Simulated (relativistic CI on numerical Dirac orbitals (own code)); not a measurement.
Slater and spin-orbit integrals, Cn47+

Method of calculation: Dirac-Coulomb-Breit CI, KLI orbitals optimised for each configuration, model QED, unscaled Slater integrals (own radial code, finite nucleus).

Slater integrals F^k, G^k are unscaled and averaged over j, outside the closed core [Kr] 4d10; ζ comes from projecting the Hamiltonian with its Breit term on Σ l·s of the shell.

- 4f14 5s2 5p3: F^2(5p,5p) = 220680, ζ(5p) = 1.4467e+06 cm⁻¹; <r>(5p) = 0.4651, <r^2>(5p) = 0.2432 (bohr units).
- 4f14 5s2 5p2 5d: F^2(5p,5p) = 220690, ζ(5p) = 1.4484e+06, F^2(5p,5d) = 210470, G^1(5p,5d) = 257180, G^3(5p,5d) = 165000, ζ(5d) = 144570 cm⁻¹; <r>(5p) = 0.465, <r^2>(5p) = 0.2432, <r>(5d) = 0.4989, <r^2>(5d) = 0.2806 (bohr units).
- 4f14 5s 5p4: F^2(5p,5p) = 220720, G^1(5s,5p) = 273310, ζ(5p) = 1.443e+06 cm⁻¹; <r>(5s) = 0.4235, <r^2>(5s) = 0.2005, <r>(5p) = 0.465, <r^2>(5p) = 0.2431 (bohr units).

Averages of the first 10 configurations, taken without configuration mixing, which lowers the lowest level and can move excited configurations by several eV; other configurations of the list can lie among them:

```tsv
Configuration	Parity	States	Average energy above the lowest level (eV)
4f14 5s2 5p3	odd	20	269.5
4f14 5s2 5p2 5d	even	150	559.3
4f14 5s 5p4	even	30	566.1
4f14 5s2 5p 5d2	odd	270	852.0
4f14 5p5	odd	6	872.4
4f14 5s2 5p2 5f	odd	210	795.8
4f14 5s 5p3 5d	odd	400	852.0
4f14 5s2 5p2 5g	even	270	1005.0
4f14 5s2 5p 5f2	odd	546	1322.7
4f14 5s 5p3 5f	even	560	1089.0
```

Timing: the calculation behind this took 0.93 s of wall time on one thread (processor not recorded).
